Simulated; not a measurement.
Q: Charge is removed step by step from the 5d up level of neutral hafnium, starting from [Xe] 4f14 5d(up 2, down 0) 6s2. Code: a radial shooting solver on a logarithmic mesh with Libxc functionals. Model: scalar-relativistic Kohn-Sham, PBE, spin-polarised, spherical densities, finite nucleus; Fermi nuclear charge, rms radius 5.347 fm. At the starting occupation the eigenvalue is -3.095 eV. Estimate the energy to remove one whole electron from this level, the eigenvalue at the end, and how far E(n) bends from a straight line.

A: Delta-SCF 6.871 eV; final eigenvalue -10.976 eV; the deviation from the straight line is -0.987 eV at 0.5 electron removed, the largest on the grid computed. Slater's transition state (half an electron removed) gives 6.789 eV. Integrating minus the eigenvalue over the occupation (Janak's theorem) gives 6.871 eV. In this scalar-relativistic scheme the density is built from large components alone, so the theorem holds only approximately. The mean slope of the eigenvalue, de/dn, is 7.88 eV per electron. Ionisation energy of Hf in the NIST Atomic Spectra Database: 6.825 eV (measured).

Run times: 5 timed runs behind this took 0.46 to 0.52 s of wall time each (median 0.5 s), on one thread (processor not recorded).
